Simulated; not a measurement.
Isolated molecules relaxed with PBE0-D4/def2-TZVP; ΔE leaves out vibrations. CBS: MP2 limit from def2 TZ/QZ plus the TZ coupled-cluster correction, frozen cores. Functionals use def2-TZVPP. B3LYP here is the variant with VWN-RPA as its local correlation; programs differ in this. def2 core potentials past Kr. For Te outer-core shells are correlated without core-valence functions, which leaves a few kJ/mol of doubt a bond. One conformer a species, not always the lowest.

Reaction (ligand exchange at the Si–C bond): `C=C([SiH3])CCl` + `[CH3][AlH][TeH]` → `[CH3][AlH][Te][SiH3]` + `C=CCCl`

```tsv
level	ΔE (kJ/mol)	difference from CCSD(T)/CBS
PBE-D4	-67.6	-0.1
ωB97M-V	-63.2	4.3
B2PLYP	-65.0	2.5
PBE	-68.1	-0.6
PBE0	-70.3	-2.8
B3LYP	-64.5	3.0
HF/def2-TZVPP	-67.8	-0.3
SCS-MP2/def2-TZVPP	-64.7	2.8
HF/def2-QZVPP	-67.8	-0.3
HF/CBS(def2)	-67.8	-0.3
CCSD(T)/CBS	-67.5	0
```

Largest T1 diagnostic among the species: 0.011.

CCSD(T)/CBS has its own doubt, a few kJ/mol and more with outer-core shells, so smaller differences from it don't rank the levels.

Wall-clock times of runs on species here (8 to 12 atoms): PBE-D4/def2-TZVPP single point (4 runs), 1.6 to 3.5 s each; CCSD(T)/def2-TZVPP single point (4 runs), 39 s to 4.3 min each. They ran on 2 to 4 threads of various AMD EPYC and Arm Neoverse processors. The hosts were shared with other jobs. The program was a development build.
